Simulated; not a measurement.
Consider the cleavage of the Al–Si bond: `C=C(F)[SiH2][AlH2]` + `[SiH3]N[SiH3]` → `[AlH2][N]([SiH3])[SiH3]` + `C=C(F)[SiH3]`.

Computed with an electronic-structure code on PBE0-D4/def2-TZVP structures; ΔE is electronic, products minus reactants. CCSD(T)/CBS adds triple-zeta CCSD(T) − MP2 to the extrapolated MP2 energy (def2 sets, frozen cores). This one scheme is used for every species. Each species was taken in one conformer, which may not be the lowest.

`C=C(F)[SiH2][AlH2]`:

Z-matrix (Å, degrees):
```
Si
Al 1 2.457
C 1 1.885 2 111.5
H 1 1.492 2 111.7 3 -120.6
H 1 1.492 2 111.7 3 120.7
H 2 1.587 1 120.1 3 -179.9
H 2 1.590 1 120.5 3 0.1
F 3 1.354 1 114.5 2 180.0
C 3 1.325 1 127.1 2 -0.0
H 9 1.082 3 120.0 1 0.0
H 9 1.085 3 121.4 1 180.0
```

`[SiH3]N[SiH3]`:

```xyz
10

Si   -0.647   -0.843    1.144
N    -0.556    0.170   -0.251
Si    0.841    0.789   -1.052
H     0.715   -0.918    1.727
H    -1.112   -2.220    0.821
H    -1.595   -0.283    2.146
H    -1.440    0.384   -0.691
H     2.012    0.502   -0.187
H     0.722    2.257   -1.271
H     1.060    0.163   -2.386
```

`[AlH2][N]([SiH3])[SiH3]`:

```xyz
12

Al    0.386    1.844    0.523
N     0.031    0.151    0.043
Si   -0.652   -0.217   -1.513
Si    0.360   -1.175    1.118
H     1.012    2.092    1.953
H     0.053    2.992   -0.511
H    -1.964   -0.907   -1.365
H     0.246   -1.119   -2.285
H    -0.847    1.045   -2.271
H     0.930   -0.648    2.384
H     1.329   -2.126    0.504
H    -0.885   -1.933    1.419
```

`C=C(F)[SiH3]`:

Cartesian coordinates in Å:
```
C 1.152 -1.071 -0.092
C 0.632 0.141 -0.196
F 1.421 1.162 -0.609
Si -1.139 0.639 0.175
H 2.192 -1.266 -0.330
H 0.532 -1.894 0.236
H -1.864 -0.580 0.611
H -1.158 1.664 1.249
H -1.767 1.205 -1.045
```

```
                  species  CCSD(T)/CBS(def2) energy (Eh)
     `C=C(F)[SiH2][AlH2]`                     -710.54269
          `[SiH3]N[SiH3]`                     -637.10515
`[AlH2][N]([SiH3])[SiH3]`                     -879.74595
           `C=C(F)[SiH3]`                     -467.94240
```

**Question.** Work out ΔE.

**Answer.** ΔE = (-879.74595) + (-467.94240) − (-710.54269) − (-637.10515) = -0.04051 Eh = -106.4 kJ/mol.

Largest T1 diagnostic among the species: 0.013.

The D4 term adds −5.6 kJ/mol with B3LYP and −2.8 kJ/mol with PBE0; it sums over pairs of atoms, weighted by their polarisabilities, and B3LYP, whose exchange is more repulsive, gets the larger term. From PBE to PBE0 (25 % exact exchange), in def2-TZVPP and without D4, ΔE moves by −3.3 kJ/mol.

B3LYP here is the variant with VWN-RPA as its local correlation; programs differ in this.

Wall-clock times of runs on species here (9 to 12 atoms): PBE0-D4/def2-TZVPP single point (4 runs), 1.9 to 4.3 s each on 2 to 4 threads; PBE0-D4/def2-TZVP relaxation (4 runs), 16 s to 2.4 min each on 2 to 4 threads; CCSD(T)/def2-TZVPP single point (4 runs), 13 s to 2.1 min each on 2 to 4 threads, plus one NVIDIA H100 GPU for one of the runs; PBE0-D4/def2-TZVP vibrational analysis (3 runs), 86 s to 2.8 min each on 2 to 4 threads. They ran on various Arm Neoverse and Intel Xeon processors (where recorded). Some hosts and some GPUs were shared, and the program was a development build.
